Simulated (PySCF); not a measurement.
# Computed structure and properties of Nd(ox)

System: Nd(ox) (singlet in the valence; each metal's 4f electrons, 4 of them, lie in its core potential, out of spins and levels); start: template (C2v). Method: PySCF 2.14.0, RKS PBE0, Nd lcecp-0-SVP with ECP50, O def2-SVP, C def2-SVP; non-relativistic Hamiltonian with scalar-relativistic core potentials where named; density fitting; no spin-orbit coupling.

Input of the relaxation:

```python
mol = gto.M(atom='''
Nd     0.00000     0.00000    -1.32471
O      1.33000    -0.00000     1.00489
O     -1.33000     0.00000     1.00489
C      0.78000    -0.00000     2.15489
C     -0.78000     0.00000     2.15489
O      1.35000    -0.00000     3.25489
O     -1.35000     0.00000     3.25489''',
    basis={'Nd': 'lcecp-0-SVP', 'O': 'def2-SVP', 'C': 'def2-SVP'},
    ecp={'Nd': 'lcecp-0-SVP'},
    charge=0, spin=0)
mf = dft.RKS(mol, xc='PBE0')
mf.grids.atom_grid = (50, 194)  # f atoms: unpruned, at least (60, 302)
mf = mf.density_fit()  # fitting sets: Nd AutoAux, O def2-universal-JKFIT, C def2-universal-JKFIT
mf.conv_tol = 1e-08; mf.max_cycle = 55
mf.kernel(dm0)  # dm0: converged density of the start geometry
# quasi-Newton relaxation in Cartesian coordinates to a largest gradient under 0.00045 Eh/bohr, steps kept in the point group
```

Run from Python with OMP_NUM_THREADS=2; the lines above give its settings. Where DIIS fails, smearing, a level shift and second-order steps follow.
It took 38 s on 2 threads of Arm Neoverse V2, on a shared host, from the converged density of the start.

Course of the relaxation:

| step | energy above end (eV) | largest force component within the symmetry (eV/Å) |
| --- | --- | --- |
| 0 | 1.7704 | 4.611 |
| 1 | 0.9758 | 4.289 |
| 2 | 0.1021 | 2.241 |
| 3 | 0.0175 | 1.111 |
| 4 | 0.0041 | 0.369 |
| 5 | 0.0001 | 0.038 |
| 6 | 0.0000 | 0.025 |
| 7 | 0.0000 | 0.005 |

Relaxed geometry (C2v):

```xyz
7

Nd    0.0000    0.0000   -0.8977
O     1.3076    0.0000    0.9141
O    -1.3076    0.0000    0.9141
C     0.7909    0.0000    2.1278
C    -0.7909    0.0000    2.1278
O     1.4054    0.0000    3.1593
O    -1.4054    0.0000    3.1593
```

```json
{"contact": "Nd1–O2 (ox)", "Å": "2.234"}
```

On the finer grid (75, 302):

* HOMO: not given (4f levels lie in the core)
* LUMO: not given (4f levels lie in the core)
* Dipole about the centre of mass: 14.72 D
* Set of Mulliken populations of Nd1 outside the core potential: s 2.13, p 6.06, d 0.72, f 0.04
* D3(BJ) dispersion energy (not in the energies): -0.157 eV

| atom | Mulliken (e) | Löwdin (e) | spin (e) |
| --- | --- | --- | --- |
| Nd1 | 1.06 | 0.91 | 0.00 |
| O2 | -0.52 | -0.33 | 0.00 |
| O3 | -0.52 | -0.33 | 0.00 |
| C4 | 0.22 | 0.03 | 0.00 |
| C5 | 0.22 | 0.03 | 0.00 |
| O6 | -0.23 | -0.16 | 0.00 |
| O7 | -0.23 | -0.16 | 0.00 |

The 4f levels lie in the core potential and are missing. Their spin isn't counted.

On the grid (50, 194), as all that follows. Harmonic modes: a minimum; lowest 69 cm⁻¹ (negative: unstable), highest 1887 cm⁻¹, zero-point energy 0.712 eV.

Rigid scan of ox along the line from its metal:

(distance to the donors' midpoint (Å), energy (eV)): (1.51, 1.200), (1.61, 0.489), (1.71, 0.111), (1.81, 0.000), (1.91, 0.094), (2.01, 0.340), (2.11, 0.694), (2.26, 1.352)

One start shape was tried, so this needn't be the lowest isomer.

An lcecp potential fixes the number of 4f electrons, so in runs with it no electron can move into or out of that shell; real Nd(II) is rare or takes another configuration.
